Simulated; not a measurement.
Values are calculated unless marked as measured or tabulated.
All-electron atom: the mendelevium ion Md98+ in [He] 2s1 (the NIST ground configuration).

Code: a radial shooting solver on a logarithmic mesh with Libxc functionals. Model: non-relativistic Kohn-Sham, LDA (Slater exchange, Perdew-Wang correlation), spin-unpolarised, spherical densities, point nucleus; relativity is left out, which matters for an element this heavy; without spin polarisation the odd electron is poorly described.

Energy parts (eV):
| part | energy |
|---|---|
| total | -309202.52 |
| kinetic | 309192.24 |
| electron-nucleus | -621462.33 |
| Hartree | 4763.58 |
| exchange-correlation | -1696.01 |

Orbitals (lengths in bohr, moments of r in powers of bohr; r(90%) holds 90 % of the orbital's charge):
[
 {"orbital": "1s", "occ.": "2", "eigenvalue (eV)": "-135799.4", "r(90%)": "0.0265", "<r^2>": "0.0002971"},
 {"orbital": "2s", "occ.": "1", "eigenvalue (eV)": "-33402.10", "r(90%)": "0.0915", "<r^2>": "0.004224"}
]

The highest occupied level is 2s at -33402 eV. Summed over all electrons, <r^2> = 0.004818 bohr^2, which gives a Langevin (diamagnetic) susceptibility term of -0.00382 x 10^-6 cm^3/mol.

The calculation behind this took 0.02 s of wall time on one thread (processor not recorded).
